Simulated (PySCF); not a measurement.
C6H7F3Ti: core ionisation energies

Ti(C5H4Me)F3, C₆H₇F₃Ti (singlet state).
Bonds: Ti1–C2, Ti1–C4, Ti1–C5, Ti1–C6, Ti1–C7, Ti1–F15, Ti1–F16, Ti1–F17, C2–C3, C2–C4, C2–C7, C4–C5, C5–C6, C6–C7. Hydrogens: H8, H9, H10 on C3; H11 on C4; H12 on C5; H13 on C6; H14 on C7.

The calculation used delta-SCF UKS SCAN, pcX-2 on the ionised atom (unc-x2c-TZVPall on a metal), pcseg-1 elsewhere, spin-free X2C in PySCF 2.14.0. Binding energies are ΔSCF values: E(core-ionised, relaxed orbitals) − E(ground state) at a fixed geometry, referred to the vacuum level.

Question: List the computed XPS lines with their assignment.

Answer: 
| atom(s) | environment | level | binding energy (eV) | 2p1/2 (eV) | above the level's lowest (eV) | count |
| --- | --- | --- | --- | --- | --- | --- |
| C4/C7 | carbon bonded to 2 C, Ti and H | C 1s | 290.93 | – | 0.00 | 2 |
| C5/C6 | carbon bonded to 2 C, Ti and H | C 1s | 290.97 | – | +0.04 | 2 |
| C2 | carbon bonded to 3 C and Ti | C 1s | 291.12 | – | +0.19 | 1 |
| C3 | carbon bonded to C and 3 H | C 1s | 291.30 | – | +0.37 | 1 |
| Ti1 | titanium bonded to 5 C and 3 F | Ti 2p3/2 | 463.57 | 469.29 | 0.00 | 1 |
| F15/F16/F17 | fluorine bonded to Ti | F 1s | 690.98 | – | 0.00 | 3 |

Lowest listed C 1s: C4/C7, bonded to 2 C, H and Ti. Highest, 0.37 eV above it: C3, bonded to C and 3 H. The values 290.93 and 290.97 eV lie too close for their order to be trusted.

Question: Which photon energy gives electrons from C 1s of C4/C7 a kinetic energy of 100 eV, and what is their de Broglie wavelength?

Answer: hν = 290.93 + 100 = 390.93 eV, recoil neglected; λ = 12.264 Å/√(E/eV) = 1.23 Å.

Question: Which effective nuclear charge Zeff reproduces each element's mean 1s value in the hydrogen-like formula E = 13.606 eV × Zeff²?

Answer: C (Z = 6): mean 291.0 eV, Zeff = 4.63, Z − Zeff = 1.37; F (Z = 9): mean 691.0 eV, Zeff = 7.13, Z − Zeff = 1.87. Means run over the listed sites, weighted by atom count.

Topologically equivalent atoms share the value of their first member; where this conformer doesn't relate them by symmetry, their own values could differ. The unrestricted hole states depart most from a pure doublet (⟨S²⟩ = 0.75; over 0.85 named) for Ti 2p3/2 of Ti1 (0.96), which makes this value less certain. The 2p values add to the ΔSCF energy of one spin-free hole a correction within the shell (spin–orbit coupling, ligand field). 2p1/2 minus 2p3/2 (ligand field included): Ti 5.72 eV. Satellites of the metal's 2p lines aren't described. Geometry: PBE0-D3(BJ)/def2-SVP; no solvent, vibrations or thermal averaging. Metal 2p energies of this one-determinant scheme are less reliable than its 1s energies.

Run time: the PySCF run behind this (17 atoms in its input) needed 70 s of wall time on 2 threads of AMD EPYC 7R43, with a peak memory of 1.2 GiB. The host was shared, so the time is rough.
